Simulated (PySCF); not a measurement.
Input for PySCF:
```python
from pyscf import gto, scf

mol = gto.M(
    atom='''
O     2.132496   -0.629521   -0.169853
C     0.831605   -0.232653   -0.065944
C    -0.146582   -1.221844   -0.017212
C    -1.485489   -0.864072    0.088576
C    -1.780825    0.467057    0.140503
C    -0.861197    1.471510    0.096389
C     0.480084    1.110935   -0.009636
H     2.709052    0.143461   -0.194240
H     0.151617   -2.257600   -0.062603
H    -2.249836   -1.624699    0.126937
H    -1.141309    2.512843    0.140589
H     1.244936    1.876567   -0.047919
''',
    basis='sto-3g',
    charge=0,
    spin=1,
    verbose=4,
)

mf = scf.UHF(mol)
mf.kernel()
```

Q: What HOMO energy does HF/STO-3G (PySCF) give?

A: -6.57 eV

Q: Estimate the total energy that HF/STO-3G returns for this input.

A: -301.0714 Eh

Q: Estimate the Mulliken (on the basis functions themselves) charges in atom order that HF/STO-3G returns for this input.

A: O1 -0.30, C2 0.13, C3 -0.07, C4 -0.08, C5 0.02, C6 -0.08, C7 -0.09, H8 0.21, H9 0.07, H10 0.07, H11 0.07, H12 0.06

Q: What number of basis functions does HF/STO-3G give?

A: 40

Q: Give the dipole moment at the level HF/STO-3G.

A: 1.21 D

These values belong to the UHF solution on which the SCF converged, which is not the lowest: on the way the energy passed through -301.0761 Eh, below the converged value, so a lower UHF state exists. Its energy, orbital levels, charges and dipole moment can differ from those given here.
